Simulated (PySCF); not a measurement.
trisilylamine (H₉NSi₃), SMILES [SiH3]N([SiH3])[SiH3]. Heavy atoms are numbered as in [SiH3:1][N:2]([SiH3:3])[SiH3:4]. Hydrogens are named by the atom that carries them.

Geometry: B3LYP-D3(BJ)/def2-SVP. A frequency run showed that this geometry is not a minimum.

Level of theory: CAM-B3LYP/def2-TZVP (PySCF).

ESP charges are fitted to the potential on shells at 1.4 to 2.0 van der Waals radii. Atomic charges (e), one atom of each kind:

| atom | ESP fit | meta-Löwdin | Mulliken | IAO | Löwdin |
|---|---|---|---|---|---|
| Si1 (SiH3) | 0.27 | 0.62 | 0.25 | 0.78 | 0.19 |
| N2 | -0.26 | -0.88 | -0.37 | -1.05 | -0.22 |
| H on Si1 | -0.06 | -0.10 | -0.04 | -0.13 | -0.04 |

Computed Mayer and Wiberg (Löwdin basis) orders of the bonds:
```
bond    Mayer  Wiberg
------  -----  ------
Si1–N2   1.05    1.31
N2–Si3   1.05    1.31
N2–Si4   1.05    1.31
```
